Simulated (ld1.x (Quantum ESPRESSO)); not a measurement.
# Pseudopotential generation for holmium: ultrasoft, PBE, fully relativistic.

```json
{
  "Element": "Ho",
  "Generator": "ld1.x (Quantum ESPRESSO) 7.5",
  "Type": "ultrasoft",
  "Functional": "PBE",
  "Relativity": "fully relativistic",
  "Frozen core": "[Kr] 4d10",
  "Valence charge": "21",
  "Reference configuration": "4f11 5s2 5p6 5d0 6s2 6p0",
  "Partial waves": "5s (bound): rcut 1.75, rcutus 2.20 bohr; 6s (bound): rcut 1.75, rcutus 2.20 bohr; 5p (bound): rcut 2.60, rcutus 2.75 bohr; 6p (bound, empty): rcut 2.60, rcutus 2.75 bohr; 5d (bound, empty): rcut 3.25, rcutus 4.10 bohr; 5d channel at 2.15 Ry: rcut 3.25, rcutus 4.10 bohr; 4f (bound): rcut 0.50, rcutus 0.65 bohr; 4f channel at 0.1 Ry: rcut 0.50, rcutus 0.65 bohr",
  "Local potential": "all-electron potential smoothed inside 3.80 bohr (lloc = -1)",
  "Core correction": "a·sin(br)/r model core, default radius (core density twice the valence density)",
  "Augmentation charge": "built from norm-conserving waves at rcut, not smoothed further"
}
```

Open shells are filled in proportion to 2j + 1 (rel_dist='average').

All-electron outer shells of the reference configuration (PBE, scalar-relativistic, ld1.x):

```tsv
shell	level (eV)	outermost node (bohr)	outermost maximum (bohr)
4p	-302.99	0.27	0.51
4d	-159.15	0.25	0.53
5s	-50.38	0.61	1.14
5p	-25.87	0.66	1.29
6s	-3.79	1.55	3.43
4f	-3.14	–	0.53
6p	-1.15	1.90	4.75
5d	-1.04	0.75	2.11
```

(1) Does this generation succeed?

Answers

(1) No. ld1.x (Quantum ESPRESSO) 7.5 stopped with "chargeps: negative rho": the pseudo-density turned negative during the self-consistent test, most likely because a state had been found with a wrong node count and its wave set to zero before. Before that it printed "Warning: n=2, l=1 expected 0 nodes, found 1".

Time and hardware: the run behind this lasted 1.7 s of wall time on one thread (processor not recorded).
